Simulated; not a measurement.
`S[Si@H]1O[C@@H]1Cl` and `ClC1O[SiH2]1` differ in one atom or group.

PBE0-D4/def2-TZVP geometries, multiplicity 1. Each molecule was computed in one conformer, which needn't be the lowest.

```csv
property,`S[Si@H]1O[C@@H]1Cl`
HOMO energy (B3LYP/def2-TZVPP) / eV,-7.13
size of the dipole moment (PBE/def2-TZVPP) / D,2.80
LUMO energy (PBE/def2-TZVPP) / eV,-1.49
zero-point energy (PBE0-D4/def2-TZVP) / kJ/mol,105.1
HOMO energy (PBE0/def2-TZVPP) / eV,-7.35
HOMO–LUMO gap (ωB97M-V/def2-TZVPP) / eV,10.69
```

(1) Give the same properties after the change, and the shifts. (Best estimate.)

Answers

(1) The program gave:
```csv
property,`ClC1O[SiH2]1`,shift
HOMO energy (B3LYP/def2-TZVPP) / eV,-7.30,-0.17
size of the dipole moment (PBE/def2-TZVPP) / D,2.43,-0.37
LUMO energy (PBE/def2-TZVPP) / eV,-1.86,-0.37
zero-point energy (PBE0-D4/def2-TZVP) / kJ/mol,100.3,-4.8
HOMO energy (PBE0/def2-TZVPP) / eV,-7.51,-0.16
HOMO–LUMO gap (ωB97M-V/def2-TZVPP) / eV,10.46,-0.23
```

With PBE0 the HOMO falls by 0.16 eV and the LUMO falls by 0.38 eV, so the gap narrows by about 0.22 eV. PBE moves the HOMO by -0.17 eV and ωB97M-V by -0.19 eV. The zero-point energy changes by -4.8 kJ/mol with -3 modes. Dipoles are sizes alone; their direction can turn.

Positive LUMOs are unbound, so they and the gaps depend on the basis.

B3LYP here is the variant with VWN-RPA as its local correlation; programs differ in this.

Wall times of runs on species here (7 to 8 atoms): PBE0-D4/def2-TZVPP single point (2 runs), 2.3 to 2.9 s each; B97M-V/def2-TZVPP single point (2 runs), 6.5 to 9 s each; PBE0-D4/def2-TZVP relaxation (2 runs), 25 to 42 s each; PBE0-D4/def2-TZVP vibrational analysis (2 runs), 76 s to 1.8 min each. They ran on 2 to 4 threads of AMD EPYC 7B13 or Arm Neoverse V2. The hosts were shared, and the program was a development build.
